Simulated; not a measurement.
CH3AlFO: structure from calculated spectroscopic constants

These gas-phase data were calculated for one isomer of CH3AlFO at BLYP-D3(BJ)/def2-SVP (harmonic, unscaled wavenumbers; equilibrium rotational constants with average atomic masses):

* rotational constants: 15.43, 3.472, 2.834 GHz
* all wavenumbers above 1500 cm⁻¹: 3173, 3032, 1995
* dipole moment: 0.87 D (PBE0/def2-TZVPD)

Candidates:

(1) `[CH2][Al]([OH])[F]`, a doublet
(2) `[CH2][O][AlH][F]`, a doublet

**Question.** Which structure fits?

**Answer.** Candidate (2). No mode falls between 3300 and 4000 cm⁻¹, where the O–H stretch of (1) would stand.

The same quantities for all candidates:

|  | rotational constants (GHz) | wavenumbers above 1500 cm⁻¹ | dipole (D) | E above the lowest, BLYP-D3(BJ)/def2-SVP (kcal/mol) |
| --- | --- | --- | --- | --- |
| (1) | 6.391, 5.874, 3.061 | 3770, 3126, 3036 | 0.79 | 0.0 |
| (2) | 15.43, 3.472, 2.834 | 3173, 3032, 1995 | 0.87 | 13.2 |

Each candidate is one conformer. Open shells are spin-unrestricted. Programs: an electronic-structure code.

Timing: 6 timed runs behind this (inputs of 7 atoms) needed 21 s to 2.2 min of wall time each (median 78 s), on one thread of Intel Xeon at 2.5 GHz (Skylake/Cascade Lake). The hosts were shared, and the program was a development build.
